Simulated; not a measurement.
Program: an electronic-structure code.

Input file:

```yaml
accuracy: low
crystal:
  lattice:
    - [7.67918, 0.0, 0.0]
    - [3.83959, 6.650365, 0.0]
    - [0.0, 0.0, 18.578765]
  atoms:
    - { symbol: H, position: [0.1666667, 0.1666667, 0.0538249] }
    - { symbol: H, position: [0.6666667, 0.1666667, 0.0538249] }
    - { symbol: H, position: [0.1666667, 0.6666667, 0.0538249] }
    - { symbol: H, position: [0.6666667, 0.6666667, 0.0538249] }
    - { symbol: Si, position: [0.1666667, 0.1666667, 0.1345622] }
    - { symbol: Si, position: [0.6666667, 0.1666667, 0.1345622] }
    - { symbol: Si, position: [0.1666667, 0.6666667, 0.1345622] }
    - { symbol: Si, position: [0.6666667, 0.6666667, 0.1345622] }
    - { symbol: Si, position: [-0.16658058, 0.3234444, 0.1754052] }
    - { symbol: Si, position: [0.33615369, 0.32798664, 0.17624795] }
    - { symbol: Si, position: [-0.17242509, 0.83483555, 0.17816354] }
    - { symbol: Si, position: [0.3229324, 0.83183283, 0.17565204] }
    - { symbol: Si, position: [-0.18043462, 0.32872267, 0.30163144] }
    - { symbol: Si, position: [0.33691736, 0.34151561, 0.29604547] }
    - { symbol: Si, position: [-0.16359487, 0.83146865, 0.30505389] }
    - { symbol: Si, position: [0.33449826, 0.85654731, 0.30430893] }
    - { symbol: Si, position: [0.00350474, 0.02138527, 0.34518545] }
    - { symbol: Si, position: [0.49542549, 0.01776398, 0.34504348] }
    - { symbol: Si, position: [-0.00224589, 0.4840148, 0.3434282] }
    - { symbol: Si, position: [0.49459343, 0.52668358, 0.34368849] }
    - { symbol: Cl, position: [0.49960404, 0.0008928, 0.46029993] }
    - { symbol: Cl, position: [-0.0011634, 0.49045234, 0.45588107] }
    - { symbol: Cl, position: [0.47129108, 0.55338165, 0.45405704] }
    - { symbol: Si, position: [0.11354068, -0.0118387, 0.6120013], spin: 1.0 }
    - { symbol: H, position: [-0.06045846, -0.03450169, 0.57879912] }
    - { symbol: H, position: [0.31787196, -0.1400847, 0.58219849] }
    - { symbol: H, position: [0.09284434, 0.17463417, 0.58382269] }
    - { symbol: H, position: [0.14611466, 0.00672538, 0.68968777] }
magnetization:
  spin_polarized: true
basis:
  ecutwfc: 420.0
kpoints:
  mp_grid: { grid: [2, 2, 1] }
hamiltonian:
  xc: pbe
  pseudopotentials: { kind: paw, paw: { folder: soft_1 } }
scf:
  occupations: { method: fermi_dirac, width: 0.02 }
  lower_state_search: "off"
  max_iter: 65
md:
  timestep: 0.5
  n_steps: 25
  ensemble: nvt_nose_hoover
  temperature: 100000.0
  initial_velocities: maxwell_boltzmann
  seed: 554739
  nose_hoover: { tau: 200.0, chain_length: 5 }
  constraints: [{ sites: [0, 1, 2, 3, 4, 5, 6, 7] }]
```

Launched with:

```bash
$ dft run input.yaml --threads 2 --pin off --max-ram 5120MiB --backend cpu --events-out ev --progress --plain --runs-dir out
```

What happens when this is run, and what is wrong with the input?

The starting temperature is far beyond what bonds survive. The program accepted the input, but its numbers aren't properties of this system. The calculation hadn't finished when its time ran out.

```
md step     0: t =     0.00 fs  T = 100000.0 K  F+E_penalty+E_count = -14174.85233153 eV  E_kin = 258.519998 eV  conserved = -13916.33233366 eV  (20 SCF iters)
md step     1: t =     0.50 fs  T = 99699.1 K  F+E_penalty+E_count = -14173.92688289 eV  E_kin = 257.742237 eV  conserved = -13916.18464717 eV  (10 SCF iters)
md step     2: t =     1.00 fs  T = 98694.3 K  F+E_penalty+E_count = -14171.20577634 eV  E_kin = 255.144551 eV  conserved = -13916.06124051 eV  (12 SCF iters)
md step     3: t =     1.50 fs  T = 97565.1 K  F+E_penalty+E_count = -14168.20462912 eV  E_kin = 252.225308 eV  conserved = -13915.97939156 eV  (15 SCF iters)
md step     4: t =     2.00 fs  T = 96651.8 K  F+E_penalty+E_count = -14165.85810409 eV  E_kin = 249.864153 eV  conserved = -13915.99415113 eV  (23 SCF iters)
md step     5: t =     2.50 fs  T = 96021.7 K  F+E_penalty+E_count = -14164.51479871 eV  E_kin = 248.235337 eV  conserved = -13916.27989491 eV  (32 SCF iters)
md step     6: t =     3.00 fs  T = 95472.8 K  F+E_penalty+E_count = -14163.11739041 eV  E_kin = 246.816295 eV  conserved = -13916.30188160 eV  (14 SCF iters)
Error: SIGTERM received: cancelled by the caller after 6 completed MD steps
```

Cost: a run of the PBE dynamics calculation behind this (28 atoms in its input) was stopped at its time limit after 4.2 min of wall time on 2 threads of Arm Neoverse V2, with a peak memory of 1.9 GiB. The host was shared, and the program was a development build.
